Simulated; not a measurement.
Results of a calculation; reference values are marked as such.
At78+, configuration [He] 2s1 2p3 3d1 (not the ground configuration).

Level of theory: scalar-relativistic Kohn-Sham, Wu-Cohen GGA, spin-polarised, spherical densities, point nucleus; open shells are filled with parallel spins first (spin-orbit coupling, left out, can overturn this in heavy ions) (a radial shooting solver on a logarithmic mesh with Libxc functionals).

Energy parts (eV):
part                      energy
total                 -327707.12
kinetic                398744.98
electron-nucleus      -736318.29
Hartree                 13080.80
exchange-correlation    -3214.61

Orbitals (lengths in bohr, moments of r in powers of bohr; <r^-3> diverges for s and p1/2; r(90%) holds 90 % of the orbital's charge):
| orbital | occ. | eigenvalue (eV) | <r^4> | r(90%) | <r^-3> |
|---|---|---|---|---|---|
| 1s up | 1 | -105326.8 | 2.908e-07 | 0.0280 | - |
| 1s down | 1 | -105226.7 | 2.897e-07 | 0.0280 | - |
| 2s up | 1 | -25709.69 | 0.00003644 | 0.0968 | - |
| 2p up | 3 | -23232.84 | 0.00002948 | 0.0919 | 37010 |
| 3d up | 1 | -9614.289 | 0.0005723 | 0.193 | 1450 |

The highest occupied level is 3d up at -9614.3 eV. Summed over all electrons, <r^2> = 0.03567 bohr^2, which gives a Langevin (diamagnetic) susceptibility term of -0.0282 x 10^-6 cm^3/mol. Spin moment in Bohr magnetons: 5. The density falls to 0.001 e/bohr^3 at r = 0.41 bohr.

Time and hardware: the run behind this took 0.07 s of wall time on one thread (processor not recorded).
